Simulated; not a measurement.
Ideal-gas functions of `[NH2][SnH]([OH])[F]` at 298.15 K and 1 bar, from a frequency run at PBE0-D4/def2-TZVP.

Molar mass 171.75 g/mol, point group C1 (symmetry number 1), electronic degeneracy 1, moments of inertia 105.911, 120.513, 175.437 u Å². Harmonic wavenumbers (cm⁻¹, unscaled): 118, 149, 165, 188, 224, 495, 542, 561, 606, 650, 665, 849, 872, 1563, 1993, 3558, 3658, 3887.

Use S(trans) = R[1.5 ln M + 2.5 ln T − 1.1517]; rotational temperatures θ = 24.2544 K / I; S(rot) = R[ln(√π/σ · √(T³/θAθBθC)) + 1.5]; for each mode x = 1.438777 ν̃/T, S = R[x/(eˣ − 1) − ln(1 − e⁻ˣ)] and H = RT x/(eˣ − 1); 1 cm⁻¹ = 0.0119627 kJ/mol; R = 8.31446 J/(mol·K).

Problem. By hand: the entropy, in J/(mol·K).

Solution. Translation 173.0. Rotation: θ = 0.229, 0.2013, 0.1383 K, giving 109.3. Vibration, mode by mode: 13.11, 11.23, 10.43, 9.40, 8.06, 2.81, 2.35, 2.18, 1.84, 1.55, 1.47, 0.72, 0.65, 0.04, 0.01, 0.00, 0.00, 0.00, in all 65.8. Electronic 0.0. Sum 348.1 J/(mol·K).

Problem. By hand: H − E and G − E in kJ/mol, counted from the electronic energy.

Solution. Zero-point energy ½ × 20743 × 0.0119627 = 124.1; thermal vibration 11.1; translation, rotation and pV give 4 RT = 9.9. H − E = 145.1 kJ/mol, and G − E = 145.1 − 298.15 × 348.1/1000 = 41.3 kJ/mol.

Vibration gives 19 % of the entropy, 24.3 J/(mol·K) of it from the modes under 150 cm⁻¹: soft modes count most, and the harmonic formula is weakest for them. The sum counts one conformer and one mirror image; others add a mixing term.

Wall times of runs on this molecule (8 atoms): PBE0-D4/def2-TZVP relaxation, 39 s; PBE0-D4/def2-TZVP vibrational analysis, 2 min. They ran on 2 threads of Arm Neoverse V2. The hosts were shared, and the program was a development build.
